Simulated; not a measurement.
PBE-D3(BJ) against PBE0-D3(BJ) for HfI4, multiplicity 1. Each level is taken at its own relaxed geometries (where no basis is named, def2-TZVP with def2 ECPs; DFT functionals carry a dispersion term only where D3 is named).

The structure compared is the lowest at PBE0-D3(BJ) among those that both levels reach and that pass the checks made (modes over 15 cm⁻¹, clear bonding, no singlet with degenerate open orbitals and, where defined, T1 under 0.022 for singlets or 0.03 for open shells and <S²> within 0.1 of the pure value). Its geometry at PBE0-D3(BJ):

```xyz
5

Hf     0.0000     0.0000     0.0000
I      2.1851     0.0000    -1.5454
I      0.0000     2.1851     1.5454
I     -2.1851     0.0000    -1.5454
I      0.0000    -2.1851     1.5454
```
Charge 0, spin multiplicity 1.

```tsv
quantity	PBE-D3(BJ)	PBE0-D3(BJ)	PBE-D3(BJ) − PBE0-D3(BJ)
D4h saddle (square planar; mode on I atoms) above the Td minimum (kcal/mol)	46.2	47.1	-0.9
mean I–Hf bond (Å)	2.690	2.676	+0.014
highest mode (cm⁻¹)	210	218	-7
harmonic zero-point energy (kcal/mol)	1.47	1.52	-0.05
```

Energy differences are electronic, without zero-point terms. The ab initio and DFT runs are restricted. Only some starts were tried; other isomers or loose complexes may lie lower. Modes are matched by rank, not by symmetry. 

PBE0-D3(BJ) is itself an approximate functional, so these are differences between two approximations. Differences are taken before rounding.
Like structures have the same bonds, angles within 12° and torsions within 30°; open shells and d-metal species must also agree within 0.045 Å and 12 % in the top mode, and such a diatomic may not be both longer by over 0.015 Å and stiffer by over 3 % at one level, to screen out the grossest mismatches of electronic state.
Spin–orbit coupling is left out, which matters for heavy atoms.
Bonds are judged by distance (1.2 times the sum of covalent radii, 1.32 for bridging hydrogen, 1.5 where pieces are held stiffly; atoms across a flat four-ring of two O, N, S or halogen bridges, and doubly bridged s-block atoms, are not joined).
